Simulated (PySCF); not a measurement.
Shifts of the heteroatoms

Cartesian coordinates in Å; atom numbers follow the order of the lines, from 1:
```xyz
10

F     2.996   -0.206    0.308
C     1.837    0.207   -0.188
C     0.661   -0.229    0.274
F     0.582   -1.117    1.273
C    -0.612    0.220   -0.264
F    -0.524    1.113   -1.266
C    -1.833   -0.163    0.133
F    -2.074   -1.026    1.096
F    -2.954    0.283   -0.398
H     1.931    0.922   -0.991
```

All values are calculated (PySCF): shieldings: GIAO PBE0/pcSseg-1, coordinates at the GFN2-xTB level. One computed conformer, no solvent, non-relativistic Hamiltonian.

**Question.** Predict the ¹⁹F NMR data.

**Answer.** 
| atoms | environment | σ (ppm) | δ (ppm) |
| --- | --- | --- | --- |
| F9 | vinylic fluorine | 264.8 | -92.9 |
| F8 | vinylic fluorine | 284.3 | -110.5 |
| F1 | vinylic fluorine | 335.9 | -157.1 |
| F4 | vinylic fluorine | 344.8 | -165.2 |
| F6 | vinylic fluorine | 386.1 | -202.4 |

Shieldings were converted by a linear fit to measured shifts: ¹⁹F: δ = 146.13 − 0.903σ +14.6 on sp3 carbon (rms 6.0 ppm, 223 shifts, 7.0 ppm with the 5 outliers that the fit left out vs CFCl3, solution or neat liquid). A few per cent of atoms miss by over 2 rms, more outside the fitted compound classes.

On a 600 MHz spectrometer ¹⁹F resonates near 564.6 MHz, so 1 ppm is 564.6 Hz.

Cost: the PBE0/pcSseg-1 NMR shielding run behind this (10 atoms in its input) needed 39 s on one thread of Intel Xeon at 2.7 GHz, with a peak memory of 0.74 GiB. The host was shared, so the time is rough.
